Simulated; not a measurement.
One start relaxed at several levels (unnamed code in def2-TZVP with def2 ECPs; correlated levels with the program's default frozen cores; r2SCANh unrestricted, CAM-B3LYP unrestricted, MP2 restricted, CCSD(T) restricted): CsCl, multiplicity 1.

```xyz
2

Cs    -0.9118    -0.7819    -0.8311
Cl     0.9118     0.7819     0.8311
```
Charge 0, spin multiplicity 1.

MP2 started from a stationary point reached with r2SCANh/def2-TZVP with def2 ECPs; CCSD(T) started from a stationary point reached with r2SCANh/def2-TZVP with def2 ECPs. Bonds are judged by distance (1.2 times the sum of covalent radii, 1.32 for bridging hydrogen, 1.5 where pieces are held stiffly; atoms across a flat four-ring of two O, N, S or halogen bridges, and doubly bridged s-block atoms, are not joined).

```json
[
 {"level": "r2SCANh", "first stationary point": "minimum", "lowering from it (kcal/mol)": "0.0", "final structure": "same bonds", "point group": "C∞v", "Cl–Cs bonds (Å)": "2.941", "lowest mode (cm⁻¹)": "211", "rough cost (core-s, shared machine)": "50"},
 {"level": "CAM-B3LYP", "first stationary point": "minimum", "lowering from it (kcal/mol)": "0.0", "final structure": "same bonds", "point group": "C∞v", "Cl–Cs bonds (Å)": "2.954", "lowest mode (cm⁻¹)": "210", "rough cost (core-s, shared machine)": "30"},
 {"level": "MP2", "first stationary point": "minimum", "lowering from it (kcal/mol)": "0.0", "final structure": "same bonds", "point group": "C∞v", "Cl–Cs bonds (Å)": "2.971", "lowest mode (cm⁻¹)": "204", "rough cost (core-s, shared machine)": "20 (from a pre-relaxed start)"},
 {"level": "CCSD(T)", "first stationary point": "minimum", "lowering from it (kcal/mol)": "0.0", "final structure": "same bonds", "point group": "C∞v", "Cl–Cs bonds (Å)": "2.983", "lowest mode (cm⁻¹)": "202", "rough cost (core-s, shared machine)": "100 (from a pre-relaxed start)"}
]
```

No other multiplicity that converged ends lower. Spin–orbit coupling is left out, which matters for heavy atoms.
r2SCANh, CAM-B3LYP: At the end point <S²> = 0.00.
CCSD(T): Frozen orbitals beyond the core potentials: 5.
